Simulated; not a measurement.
Results of a calculation; reference values are marked as such.
Ge II, configuration [Ar] 3d10 4s2 4p1.

Level of theory: scalar-relativistic Kohn-Sham, LDA (Slater exchange, Perdew-Wang correlation), spin-polarised, spherical densities, finite nucleus; open shells are filled with parallel spins first; Fermi nuclear charge, rms radius 4.0742 fm (a radial shooting solver on a logarithmic mesh with Libxc functionals).

Energy parts (eV):
part                       energy
total                  -57024.553
kinetic                 58035.376
electron-nucleus      -137244.570
Hartree                 24260.782
exchange-correlation    -2076.141

Orbitals (lengths in bohr, moments of r in powers of bohr; <r^-3> diverges for s and p1/2; r(max) is where P^2 peaks; r(90%) holds 90 % of the orbital's charge):
orbital  occ.  eigenvalue (eV)     <r^2>   r(max)  <r^-3>  r(90%)
1s up       1        -10950.15  0.002981  0.03077       -  0.0841
1s down     1        -10950.11  0.002981  0.03077       -  0.0841
2s up       1        -1378.486   0.05221   0.1763       -   0.325
2s down     1        -1378.468   0.05221   0.1763       -   0.325
2p up       3        -1207.126   0.04143   0.1412   993.1   0.300
2p down     3        -1207.094   0.04143   0.1412   993.0   0.300
3s up       1        -176.7997    0.4516   0.5429       -   0.936
3s down     1        -176.7531    0.4514   0.5429       -   0.936
3p up       3        -124.4536    0.4947   0.5430   134.9   0.998
3p down     3        -124.3967    0.4942   0.5430   135.0   0.997
3d up       5         -38.6291    0.6968   0.5016   14.20    1.25
3d down     5         -38.5199    0.6902   0.5015   14.25    1.25
4s up       1         -20.4827     4.688    1.708       -    3.02
4s down     1         -19.6890     4.681    1.698       -    3.02
4p up       1         -11.8124     7.368    2.075   8.040    3.84
4p down     0         -11.0069     7.547    2.071   8.000    3.90

The highest occupied level is 4p up at -11.812 eV. Summed over all electrons, <r^2> = 27.90 bohr^2, which gives a Langevin (diamagnetic) susceptibility term of -22.1 x 10^-6 cm^3/mol. For comparison, the ionisation energy in NIST's Atomic Spectra Database is 15.935 eV (measured). In exact Kohn-Sham theory the highest level is minus the ionisation energy, but local and semilocal functionals leave it too shallow, through self-interaction and a potential that decays too fast; potentials with the right tail come closer. Spin moment in Bohr magnetons: 1.

The calculation behind this needed 0.2 s of wall time on one thread (processor not recorded).
